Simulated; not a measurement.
## Molecular dynamics of CH$_{2}$BOSi

input.yaml

```yaml
crystal:
  periodic: [false, false, false]
  atoms:
    - { symbol: B, position_ang: [0.809748, -2.210202, 1.444178] }
    - { symbol: C, position_ang: [0.395934, -1.376495, 0.456544] }
    - { symbol: O, position_ang: [0.016233, -0.604626, -0.493176] }
    - { symbol: Si, position_ang: [-0.717603, 0.950617, -0.436026] }
    - { symbol: H, position_ang: [-0.321127, 1.569941, -1.731539] }
    - { symbol: H, position_ang: [-0.183196, 1.670775, 0.760019] }
magnetization:
  spin_polarized: true
  initial_magnetization: 1
basis:
  gaussian: { orbitals: def2-SVP }
hamiltonian:
  xc: b3lyp
  dispersion: d4
md:
  timestep: 1.0
  n_steps: 175
  ensemble: nve
  temperature: 200.0
  initial_velocities: maxwell_boltzmann
  seed: 781295
```

Command:

```bash
$ dft run input.yaml --threads 2 --pin off --max-ram 3072MiB --backend cpu --events-out ev --progress --plain --runs-dir out
```

It starts from a relaxed structure.

Output, in part (step lines, the closing report, with atoms numbered from 0):

```
md step     0: t =     0.00 fs  T =   200.0 K  F+E_penalty+E_count = -11659.52662710 eV  E_kin = 0.103408 eV  conserved = -11659.42321910 eV  (299 SCF iters)
[... lines left out ...]
Total energy: -11659.47409874 eV, -428.4777700534 hartree
Atom 0 at     0.797361    -2.166113     1.466407 Å, force     0.053220    -0.190340     0.225177 eV/Å
Atom 1 at     0.387315    -1.383259     0.440597 Å, force    -0.001662     0.206446    -0.237065 eV/Å
Atom 2 at     0.036437    -0.631334    -0.530333 Å, force    -0.401757     0.398292    -0.124680 eV/Å
Atom 3 at    -0.724701     0.956291    -0.418024 Å, force     0.466209    -0.571412    -0.570838 eV/Å
Atom 4 at    -0.318692     1.623558    -1.729865 Å, force    -0.125016    -0.210051     0.514019 eV/Å
Atom 5 at    -0.073019     1.490757     0.798167 Å, force     0.009005     0.367066     0.193385 eV/Å
Dipole moment:    -0.257027     0.530775    -0.154663 e Å
```

The steps, from the saved trajectory:

| time (fs) | T (K) | potential energy less start (eV) | conserved less start (meV/atom) |
| --- | --- | --- | --- |
| 0.0 | 200 | 0.000 | 0.00 |
| 5.0 | 92 | 0.057 | 0.16 |
| 10.0 | 48 | 0.079 | 0.18 |
| 15.0 | 128 | 0.037 | 0.04 |
| 20.0 | 92 | 0.057 | 0.13 |
| 25.0 | 88 | 0.059 | 0.17 |
| 30.0 | 156 | 0.023 | 0.03 |
| 35.0 | 68 | 0.069 | 0.14 |
| 40.0 | 60 | 0.074 | 0.19 |
| 45.0 | 157 | 0.022 | 0.00 |
| 50.0 | 77 | 0.064 | 0.16 |
| 55.0 | 101 | 0.052 | 0.15 |
| 60.0 | 131 | 0.036 | 0.03 |
| 65.0 | 38 | 0.085 | 0.16 |
| 70.0 | 90 | 0.058 | 0.15 |
| 75.0 | 152 | 0.025 | 0.04 |
| 80.0 | 62 | 0.072 | 0.13 |
| 85.0 | 76 | 0.065 | 0.16 |
| 90.0 | 132 | 0.036 | 0.05 |
| 95.0 | 73 | 0.067 | 0.14 |
| 100.0 | 104 | 0.051 | 0.14 |
| 105.0 | 124 | 0.040 | 0.05 |
| 110.0 | 65 | 0.071 | 0.15 |
| 115.0 | 123 | 0.041 | 0.11 |
| 120.0 | 117 | 0.044 | 0.09 |
| 125.0 | 70 | 0.068 | 0.12 |
| 130.0 | 112 | 0.046 | 0.14 |
| 135.0 | 123 | 0.040 | 0.08 |
| 140.0 | 81 | 0.062 | 0.12 |
| 145.0 | 129 | 0.037 | 0.12 |
| 150.0 | 105 | 0.049 | 0.10 |
| 155.0 | 65 | 0.071 | 0.12 |
| 160.0 | 134 | 0.035 | 0.11 |
| 165.0 | 127 | 0.039 | 0.11 |
| 170.0 | 91 | 0.057 | 0.10 |
| 175.0 | 99 | 0.053 | 0.12 |

The run went to its last step. The conserved energy stayed within 0.21 meV per atom of its start (net change 0.12 meV per atom), so the integration is sound. Over the second half the temperature averaged 0.51 of the 200 K drawn at the start: a run that starts near a minimum puts about half its kinetic energy into the potential. A run of 0.17 ps of so small a system gives no equilibrium averages.

The same pairs are bonded in the first frame and the last. Pairs count as bonded within 1.25 times the sum of covalent radii (0.12 Å more for H–H).

Last frame:

```xyz
6
Properties=species:S:1:pos:R:3
B 0.797 -2.166 1.466
C 0.387 -1.383 0.441
O 0.036 -0.631 -0.530
Si -0.725 0.956 -0.418
H -0.319 1.624 -1.730
H -0.073 1.491 0.798
```

The run took 25 min on 2 threads of Arm Neoverse N1, on a shared host, peak memory 0.19 GiB.
